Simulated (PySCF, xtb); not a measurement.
(3E)-2-fluoropenta-1,3-diene (C5H7F), SMILES FC(/C=C/C)=C.

GFN2-xTB run with xtb at its own geometry gives an orbital gap of 3.66 eV and a dipole moment of 2.22 D.

Geometry: r2SCAN-D4/def2-SVP. Other conformers were not sampled.

Task: What does r2SCAN/def2-TZVP (PySCF) give? (The exact figures need the calculation; the answer reports its results.)

Result: gap 4.11 eV (levels -5.77 and -1.66 eV), dipole 1.63 D.
